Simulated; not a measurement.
## Which method gave which barrier?

Saddle point of CH4BCl2N, singlet (CH₄BCl₂N ([CH3][NH][B]([Cl])[Cl]) → CH₃BClN ([CH3][N][B][Cl]) + HCl; bonds formed: Cl2–H5; bonds broken: B1–Cl2, N3–H5), PBE0-D4/def2-TZVP structure:

B1  (-0.763, -0.640, 0.903)
Cl2  (-0.961, -2.414, -1.029)
N3  (-0.036, -0.044, 0.026)
C4  (0.761, 1.107, -0.269)
H5  (-0.281, -1.066, -0.784)
Cl6  (-1.648, -1.176, 2.224)
H7  (0.790, 1.801, 0.573)
H8  (0.355, 1.630, -1.138)
H9  (1.783, 0.803, -0.506)
(Å)

Program: an electronic-structure code. Basis: def2-TZVPP, with def2-QZVPP for the basis limit. Cores are frozen in the correlated methods. Extrapolation: Hartree–Fock as exp(−7.88 √X), correlation as X^−2.97. Four methods, as single points on the PBE0-D4 structures, gave these electronic barriers from the start structure: 2.810, 2.939, 3.101, 3.462 eV.

**Question.** The methods were, in alphabetical order, HF, MP2, r2SCAN-D4, SPW92. Which gave which? (A judgement: the text doesn't fix the answer.)

**Answer.** By the calculation: SPW92 2.810; r2SCAN-D4 2.939; MP2 3.101; HF 3.462 eV. For comparison, CCSD(T) at an estimated basis limit (MP2 extrapolated from triple and quadruple zeta, plus CCSD(T) − MP2 in triple zeta) gives 3.124 eV.

No T1 diagnostic of these runs exceeds 0.014.

Labels in which every atom is bracketed show which atoms are joined, not bond orders.

For scale, one of the runs: CCSD(T)/def2-TZVPP, 233 basis functions, launched by `dft run in.yaml --threads 4 --pin off --events-out ev --progress --plain --max-ram 9574MiB`. Hardware: 4 CPU threads of an Intel Xeon, shared host. Wall time 3 min; peak host memory 4.1 GiB.
